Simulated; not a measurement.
Reactions of `[OH][Al]([SH])[SH]`.

Gas-phase electronic energies from the program, PBE0-D4/def2-TZVP geometries. CCSD(T)/CBS adds triple-zeta CCSD(T) − MP2 to the extrapolated MP2 energy (def2 sets, frozen cores). This one scheme is used for every species. For Br outer-core shells are correlated without core-valence functions, which leaves a few kJ/mol of doubt a bond. Scalar relativity is left out up to krypton. One conformer a species, not always the lowest.

```tsv
reaction	CCSD/CBS(def2) (eV)	CCSD(T)/CBS(def2) (eV)
`[OH][Al]([SH])[SH]` + HCl → `[SH][Al]([SH])[Cl]` + H₂O	-0.32	-0.33
`[OH][Al]([SH])[SH]` + HBr → `[SH][Al]([SH])[Br]` + H₂O	-0.32	-0.33
`[OH][Al]([SH])[SH]` + NH₃ → `[NH2][Al]([OH])[SH]` + H₂S	0.23	0.26
`[OH][Al]([SH])[SH]` + H₂ → `[OH][AlH][SH]` + H₂S	0.91	0.96
`[OH][Al]([SH])[SH]` + `CCCCCC` → `C[CH2][Al]([OH])[SH]` + `CCCCS`	1.30	1.29
```

Largest T1 diagnostic: 0.012, for `[OH][AlH][SH]`.

Wall-clock times of runs on species here: PBE0-D4/def2-TZVP vibrational analysis (13 runs), 0.15 s to 4.7 min each. They ran on 2 to 4 threads of AMD EPYC 7R13 or Arm Neoverse V1 (where recorded), plus one NVIDIA H100 GPU for one of the runs. Some shared hosts and GPUs; development build.
